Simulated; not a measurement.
Values are calculated unless marked as measured or tabulated.
Es, configuration [Xe] 4f14 5d10 5f11 6p6 7s2 6f2 (not the ground configuration). Code: a radial shooting solver on a logarithmic mesh with Libxc functionals. Model: scalar-relativistic Kohn-Sham, PBE, spin-polarised, spherical densities, finite nucleus; open shells are filled with parallel spins first (spin-orbit coupling, left out, can overturn this in heavy ions); Fermi nuclear charge, rms radius 5.85 fm (estimated from 0.836 A^(1/3) + 0.57 fm).

Normalised radial functions P(r) = r R(r), r in bohr:

r         7s down    6f up
0.003496   0.0567   0.0000
0.004971   0.0569   0.0000
0.007068   0.0486   0.0000
0.00997    0.0284   0.0000
0.01418   -0.0066   0.0000
0.02016   -0.0502   0.0001
0.02866   -0.0823   0.0004
0.04075   -0.0690   0.0012
0.05749    0.0072   0.0033
0.08174    0.1028   0.0080
0.1162     0.0911   0.0160
0.1653    -0.0720   0.0247
0.235     -0.1574   0.0256
0.3315     0.0449   0.0095
0.4713     0.2297  -0.0213
0.6702    -0.0264  -0.0455
0.9529    -0.3476  -0.0423
1.355     -0.1378  -0.0112
1.927      0.4138   0.0384
2.718      0.6835   0.1010
3.864      0.4872   0.1766
5.495      0.1714   0.2551
7.813      0.0277   0.3378
11.11      0.0012   0.3066
15.67      0.0000   0.1529
22.28      0.0000   0.0431
31.68      0.0000   0.0053

7s down: eigenvalue -12.582 eV, 6 radial nodes at r = 0.0134, 0.0561, 0.144, 0.314, 0.655, 1.49 bohr, <r> = 3.06 bohr, 90 % of the charge inside 4.36 bohr. 6f up: eigenvalue -0.654 eV, 2 radial nodes at r = 0.373, 1.48 bohr, <r> = 9.69 bohr, 90 % of the charge inside 14.4 bohr.

Run time: the calculation behind this took 0.37 s (wall time) on one thread (processor not recorded).
